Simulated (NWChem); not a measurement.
System: C₃H₂F₂O₂; SMILES FC1(F)OC(=C)O1

Input file for NWChem:

```
start job
memory heap 200 mb stack 900 mb global 1100 mb
geometry units angstroms noautosym nocenter noautoz
  C      0.000000     0.000000     2.478467
  C      0.000000     0.000000     1.160076
  O      1.009479     0.000000     0.225518
  C      0.000000     0.000000    -0.728147
  F      0.000000     1.065384    -1.499986
  F      0.000000    -1.065384    -1.499986
  O     -1.009479     0.000000     0.225518
  H      0.946460     0.000000     3.016219
  H     -0.946460     0.000000     3.016219
end
basis spherical
  * library def2-svp
end
dft
  xc b3lyp
  iterations 150
  mulliken
end
task dft energy
esp
  recalculate
  probe 0.07
  range 0.3
  factor 1.0
  spacing 0.02
end
task esp
```

NWChem printed, in part:

```
             Northwest Computational Chemistry Package (NWChem) 7.3.0
             --------------------------------------------------------

                             Geometry "geometry" -> ""
                             -------------------------

 Output coordinates in angstroms (scale by  1.889725989 to convert to a.u.)

  No.       Tag          Charge          X              Y              Z
 ---- ---------------- ---------- -------------- -------------- --------------
    1 C                    6.0000     0.00000000     0.00000000     2.47846700
    2 C                    6.0000     0.00000000     0.00000000     1.16007600
    3 O                    8.0000     1.00947900     0.00000000     0.22551800
    4 C                    6.0000     0.00000000     0.00000000    -0.72814700
    5 F                    9.0000     0.00000000     1.06538400    -1.49998600
    6 F                    9.0000     0.00000000    -1.06538400    -1.49998600
    7 O                    8.0000    -1.00947900     0.00000000     0.22551800
    8 H                    1.0000     0.94646000     0.00000000     3.01621900
    9 H                    1.0000    -0.94646000     0.00000000     3.01621900

 Effective nuclear repulsion energy (a.u.)     326.3438640855

                                 NWChem DFT Module
                                 -----------------

 Summary of "ao basis" -> "ao basis" (spherical)
 ------------------------------------------------------------------------------
       Tag                 Description            Shells   Functions and Types
 ---------------- ------------------------------  ------  ---------------------
 C                          def2-svp                 6       14   3s2p1d
 O                          def2-svp                 6       14   3s2p1d
 F                          def2-svp                 6       14   3s2p1d
 H                          def2-svp                 3        5   2s1p

            General Information
            -------------------
          SCF calculation type: DFT
          Wavefunction type:  closed shell.
          No. of atoms     :     9
          No. of electrons :    54
           Alpha electrons :    27
            Beta electrons :    27
          Charge           :     0
          Spin multiplicity:     1
          Use of symmetry is: off; symmetry adaption is: off
          Maximum number of iterations: 150
          AO basis - number of functions:   108
                     number of shells:    48
          Convergence on energy requested:  1.00D-06
          Convergence on density requested:  1.00D-05
          Convergence on gradient requested:  5.00D-04

              XC Information
              --------------
                         B3LYP Method XC Potential
                     Hartree-Fock (Exact) Exchange  0.200
                        Slater Exchange Functional  0.800 local
                    Becke 1988 Exchange Functional  0.720 non-local
              Lee-Yang-Parr Correlation Functional  0.810
                  VWN I RPA Correlation Functional  0.190 local

             Grid Information
             ----------------
          Grid used for XC integration:  medium
          Radial quadrature: Mura-Knowles
          Angular quadrature: Lebedev.
          Tag              B.-S. Rad. Rad. Pts. Rad. Cut. Ang. Pts.
          ---              ---------- --------- --------- ---------
          C                   0.70       49          10.0       434
          O                   0.60       49          10.0       434
          F                   0.50       49          12.0       434
          H                   0.35       45          10.0       434
          Grid pruning is: on
          Number of quadrature shells:   433
          Spatial weights used:  Erf1

      Superposition of Atomic Density Guess
      -------------------------------------

 Sum of atomic energies:        -461.84032008

      Non-variational initial energy
      ------------------------------

 Total energy =    -465.201436
 1-e energy   =   -1286.209772
 2-e energy   =     494.664472
 HOMO         =      -0.271788
 LUMO         =       0.098939

     ---------------------------------------------
      Total Density - Mulliken Population Analysis
     ---------------------------------------------

    Atom       Charge   Shell Charges
 -----------   ------   -------------------------------------------------------
    1 C    6     6.54   1.99  0.96  0.27  2.18  1.13  0.02
    2 C    6     5.23   1.99  0.90  0.16  1.53  0.55  0.10
    3 O    8     8.58   1.99  1.11  0.68  2.96  1.82  0.01
    4 C    6     4.55   1.99  0.77  0.08  1.23  0.31  0.17
    5 F    9     9.38   1.99  1.14  0.76  3.45  2.03  0.00
    6 F    9     9.38   1.99  1.14  0.76  3.45  2.03  0.00
    7 O    8     8.58   1.99  1.11  0.68  2.96  1.82  0.01
    8 H    1     0.87   0.65  0.20  0.03
    9 H    1     0.87   0.65  0.20  0.03

   convergence    iter        energy       DeltaE   RMS-Dens  Diis-err
 ---------------- ----- ----------------- --------- --------- ---------
 d= 0,ls=0.0,diis     1   -465.0044254438 -7.91D+02  2.05D-02  2.30D+00
 d= 0,ls=0.0,diis     2   -464.7850912057  2.19D-01  1.20D-02  5.01D+00
 d= 0,ls=0.0,diis     3   -465.2475888880 -4.62D-01  2.33D-03  5.79D-02
 d= 0,ls=0.0,diis     4   -465.2509508930 -3.36D-03  1.06D-03  2.87D-02
 d= 0,ls=0.0,diis     5   -465.2541308488 -3.18D-03  2.48D-04  2.07D-03
  Resetting Diis
 d= 0,ls=0.0,diis     6   -465.2543213255 -1.90D-04  5.51D-05  3.68D-05
 d= 0,ls=0.0,diis     7   -465.2543258592 -4.53D-06  1.93D-05  2.61D-06
 d= 0,ls=0.0,diis     8   -465.2543256335  2.26D-07  1.12D-05  4.69D-06
 d= 0,ls=0.0,diis     9   -465.2543261354 -5.02D-07  1.39D-06  4.18D-08

         Total DFT energy =     -465.254326135432
      One electron energy =    -1287.190218947474
           Coulomb energy =      550.730367298338
    Exchange-Corr. energy =      -55.138338571781
 Nuclear repulsion energy =      326.343864085485

 Numeric. integr. density =       53.999997235155

                       DFT Final Molecular Orbital Analysis
                       ------------------------------------

 Vector   25  Occ=2.000000D+00  E=-3.936950D-01
              MO Center=  2.4D-08, -1.2D-09,  2.0D-01, r^2= 2.1D+00
   Bfn.  Coefficient  Atom+Function         Bfn.  Coefficient  Atom+Function
  ----- ------------  ---------------      ----- ------------  ---------------
    32      0.446715  3 O  px                88      0.446715  7 O  px
    35      0.297643  3 O  px                91      0.297643  7 O  px
    46     -0.197352  4 C  px                18     -0.172696  2 C  px
    60     -0.099106  5 F  px                74     -0.099106  6 F  px
    30      0.081515  3 O  s                 86     -0.081515  7 O  s

 Vector   26  Occ=2.000000D+00  E=-3.679891D-01
              MO Center= -5.6D-09,  1.8D-08,  1.0D-01, r^2= 1.8D+00
   Bfn.  Coefficient  Atom+Function         Bfn.  Coefficient  Atom+Function
  ----- ------------  ---------------      ----- ------------  ---------------
    33      0.461940  3 O  py                89     -0.461940  7 O  py
    36      0.335823  3 O  py                92     -0.335823  7 O  py
    60      0.146581  5 F  px                74     -0.146581  6 F  px
    63     -0.095817  5 F  px                77      0.095817  6 F  px
    24      0.030422  2 C  d -2

 Vector   27  Occ=2.000000D+00  E=-2.671933D-01
              MO Center=  1.5D-09, -1.1D-09,  1.6D+00, r^2= 2.2D+00
   Bfn.  Coefficient  Atom+Function         Bfn.  Coefficient  Atom+Function
  ----- ------------  ---------------      ----- ------------  ---------------
     5      0.437405  1 C  py                19      0.325800  2 C  py
     8      0.319837  1 C  py                33     -0.230174  3 O  py
    89     -0.230174  7 O  py                22      0.177161  2 C  py
    36     -0.168867  3 O  py                92     -0.168867  7 O  py
    50     -0.114496  4 C  py                62     -0.083514  5 F  pz

[...]

                     NWChem Electrostatic Potential Fit Module
                     -----------------------------------------

 Atom parameters

 Number of atoms is                                    9
 Number of basis functions is                        108

 Grid parameters

 Maximum number of grid points is                  36986
 Number of grid points is                          36985
 Grid range                                     0.300000 nm
 Grid spacing                                   0.020000 nm
 Probe radius                                   0.070000 nm
 Atom radius factor                             1.000000

 Atomic radii

    1    0.100000
    6    0.147000
    8    0.136000
    9    0.128000
 FASTESP  F
  using M.O. file = ./job.movecs

    Atom              Coordinates                           Charge

                                                  ESP

    1 C     0.000000    0.000000    0.247847   -0.668973
    2 C     0.000000    0.000000    0.116008    0.616869
    3 O     0.100948    0.000000    0.022552   -0.466910
    4 C     0.000000    0.000000   -0.072815    1.026556
    5 F     0.000000    0.106538   -0.149999   -0.254187
    6 F     0.000000   -0.106538   -0.149999   -0.253949
    7 O    -0.100948    0.000000    0.022552   -0.466736
    8 H     0.094646    0.000000    0.301622    0.233598
    9 H    -0.094646    0.000000    0.301622    0.233730
                                            ------------
                                               -0.000000

 Dipole moment                                  0.512707

 Quadrupole moment Qxx                         -1.769198
                   Qyy                         -2.240067
                   Qzz                          4.009265

 RMS deviation kJ/mol                           0.064064

 RRMS %                                        44.723198
```

Level: B3LYP/def2-SVP. The geometry was optimised at PBE0/def2-SVP.
